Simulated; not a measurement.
Reactions of H3O3Sc, SMILES `[OH][Sc]([OH])[OH]`.

Program: an electronic-structure code. Geometries: PBE0-D4/def2-TZVP. ΔE: electronic, gas phase. CCSD(T)/CBS adds triple-zeta CCSD(T) − MP2 to the extrapolated MP2 energy (def2 sets, frozen cores). This one scheme is used for every species. Functionals use def2-TZVPP. For Ge, Sc outer-core shells are correlated without core-valence functions, which leaves a few kJ/mol of doubt a bond. Scalar relativity is left out up to krypton. Each species was taken in one conformer, which may not be the lowest.

| reaction | PBE0-D4 (kJ/mol) | CCSD/CBS(def2) (kJ/mol) | CCSD(T)/CBS(def2) (kJ/mol) |
| --- | --- | --- | --- |
| `[OH][Sc]([OH])[OH]` + HCl → `[OH][Sc]([OH])[Cl]` + H₂O | -60 | -56 | -56 |
| `[OH][Sc]([OH])[OH]` + CH₄ → `[CH3][Sc]([OH])[OH]` + H₂O | 191 | 191 | 190 |
| `[OH][Sc]([OH])[OH]` + `[SiH3]OB(S)S` → `[OH][Sc]([OH])[O][SiH3]` + `OB(S)S` | -26 | -27 | -27 |
| `[OH][Sc]([OH])[OH]` + `CO[Si]C` → `C[O][Sc]([OH])[OH]` + `C[Si]O` | -5 | -5 | -5 |
| `[OH][Sc]([OH])[OH]` + `[Cl][GeH]` → `[OH][Sc]([OH])[Cl]` + `[OH][GeH]` | -16 | -15 | -17 |
| `[OH][Sc]([OH])[OH]` + `C=C(F)C(F)F` → `[OH][Sc]([OH])[F]` + `C=C(O)C(F)F` | -82 | -73 | -74 |
| `[OH][Sc]([OH])[OH]` + `ClC1=CCO1` → `[OH][Sc]([OH])[Cl]` + `OC1=CCO1` | -79 | -71 | -67 |
| `[OH][Sc]([OH])[OH]` + `C=[C]1[O][Al]1[CH3]` → `[CH3][Sc]([OH])[OH]` + `C=[C]1[O][Al]1[OH]` | 78 | 70 | 71 |
| `[OH][Sc]([OH])[OH]` + `CB(C)O[SiH3]` → `[OH][Sc]([OH])[O][SiH3]` + `CB(C)O` | -33 | -35 | -35 |
| `[OH][Sc]([OH])[OH]` + NH₃ → `[NH2][Sc]([OH])[OH]` + H₂O | 65 | 67 | 66 |

Largest T1 diagnostic: 0.016, for `[OH][Sc]([OH])[F]`.

Wall-clock times of runs on species here (2 to 14 atoms): PBE0-D4/def2-TZVPP single point (25 runs), 0.2 to 19 s each; PBE0-D4/def2-TZVP vibrational analysis (22 runs), 0.8 s to 7.9 min each. They ran on 2 to 4 threads of various AMD EPYC, Arm Neoverse and Intel Xeon processors (where recorded). Some hosts were shared, and the program was a development build.
